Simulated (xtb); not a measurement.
H6B2, singlet, at a GFN2-xTB geometry; xtb 6.7.1 with GFN0-xTB.

xtb was given this input:
```
$ xtb mol.xyz --gfn 0 --etemp 5000 --json

# file mol.xyz
8

B      0.90405671     0.00013343    -0.00128492
B     -0.90405671    -0.00013343     0.00128492
H     -0.00015442     0.95045980    -0.00994557
H      1.51159528     0.01074595     1.00347935
H      1.50873984    -0.01030016    -1.00777209
H      0.00015442    -0.95045980     0.00994557
H     -1.50873984     0.01030016     1.00777209
H     -1.51159528    -0.01074595    -1.00347935
```

Question: What does xtb print? Leave out banner, timings and long lists.

Answer: 
```
   ID    Z sym.   atoms
    1    5 B      1, 2
    2    1 H      3-8

           -------------------------------------------------
          |                Calculation Setup                |
           -------------------------------------------------

           -------------------------------------------------
          |                 G F N 0 - x T B                 |
           -------------------------------------------------

          ...................................................
          :                      SETUP                      :
          :.................................................:
          :  # basis functions                  20          :
          :  # atomic orbitals                  20          :
          :  # shells                           16          :
          :  # electrons                        12          :
          :  electronic temp.         5000.0000000     K    :
          :  accuracy                    1.0000000          :
          :  -> integral cutoff          0.2500000E+02      :
          :  -> integral neglect         0.1000000E-07      :
          ...................................................

         :::::::::::::::::::::::::::::::::::::::::::::::::::::
         ::                     SUMMARY                     ::
         :::::::::::::::::::::::::::::::::::::::::::::::::::::
         :: total energy              -5.986022680086 Eh    ::
         :: gradient norm              0.008512029456 Eh/a0 ::
         :: HOMO-LUMO gap              7.110622523095 eV    ::
         ::.................................................::
         :: H0 energy                 -6.029852218765 Eh    ::
         :: repulsion energy           0.081113269202 Eh    ::
         :: electrostat energy        -0.036356393122 Eh    ::
         :: -> Gsolv                   0.000000000000 Eh    ::
         ::    -> Gsasa                0.000000000000 Eh    ::
         ::    -> Gshift               0.000000000000 Eh    ::
         :: dispersion energy         -0.000927337401 Eh    ::
         :: short-range corr.          0.000000000000 Eh    ::
         :: add. restraining           0.000000000000 Eh    ::
         :: total charge              -0.000000000000 e     ::
         :::::::::::::::::::::::::::::::::::::::::::::::::::::

           -------------------------------------------------
          |                Property Printout                |
           -------------------------------------------------

    * Orbital Energies and Occupations

         #    Occupation            Energy/Eh            Energy/eV
      -------------------------------------------------------------
         1        2.0000           -0.5665106             -15.4155
         2        2.0000           -0.5191191             -14.1260
         3        1.9999           -0.4905890             -13.3496
         4        1.9999           -0.4867287             -13.2446
         5        1.9998           -0.4793851             -13.0447
         6        1.9997           -0.4725807             -12.8596 (HOMO)
         7        0.0008           -0.2112701              -5.7490 (LUMO)
         8        0.0000           -0.1225958              -3.3360
         9        0.0000           -0.0984425              -2.6788
        10        0.0000           -0.0958069              -2.6070
        11        0.0000           -0.0943299              -2.5668
        12        0.0000           -0.0897528              -2.4423
        13                         -0.0653394              -1.7780
        14                         -0.0572832              -1.5588
        15                          0.1744725               4.7476
        16                          0.2278479               6.2001
        17                          0.2435994               6.6287
       ...                                ...                  ...
        20                          0.4138415              11.2612
      -------------------------------------------------------------
                  HL-Gap            0.2613106 Eh            7.1106 eV
             Fermi-level            0.0000000 Eh            0.0000 eV

     #   Z          covCN         q      C6AA      α(0)
     1   5 B        4.382    -0.378    46.021    10.820
     2   5 B        4.382    -0.378    46.021    10.820
     3   1 H        1.626     0.179     1.201     1.711
     4   1 H        0.938     0.099     1.790     2.092
     5   1 H        0.938     0.099     1.790     2.092
     6   1 H        1.626     0.179     1.201     1.711
     7   1 H        0.938     0.099     1.790     2.092
     8   1 H        0.938     0.099     1.790     2.092

 Mol. C6AA /au·bohr⁶  :        445.663596
 Mol. C8AA /au·bohr⁸  :      12514.972558
 Mol. α(0) /au        :         33.429023

Wiberg/Mayer (AO) data.
largest (>0.10) Wiberg bond orders for each atom

 ---------------------------------------------------------------------------
     #   Z sym  total        # sym  WBO       # sym  WBO       # sym  WBO
 ---------------------------------------------------------------------------
     1   5 B    2.919 --     5 H    0.838     4 H    0.838     6 H    0.457
                             3 H    0.457     2 B    0.329
     2   5 B    2.919 --     7 H    0.838     8 H    0.838     3 H    0.457
                             6 H    0.457     1 B    0.329
     3   1 H    0.911 --     2 B    0.457     1 B    0.457
     4   1 H    0.841 --     1 B    0.838
     5   1 H    0.841 --     1 B    0.838
     6   1 H    0.911 --     1 B    0.457     2 B    0.457
     7   1 H    0.841 --     2 B    0.838
     8   1 H    0.841 --     2 B    0.838
 ---------------------------------------------------------------------------

Topologies differ in total number of bonds
Writing topology from bond orders to xtbtopo.mol

 dipole moment from electron density (au)
     X       Y       Z
  -0.0000   0.0000  -0.0000  total (Debye):    0.000

           -------------------------------------------------
          | TOTAL ENERGY               -5.986022680086 Eh   |
          | GRADIENT NORM               0.008512029456 Eh/α |
          | HOMO-LUMO GAP               7.110622523095 eV   |
           -------------------------------------------------

normal termination of xtb
```
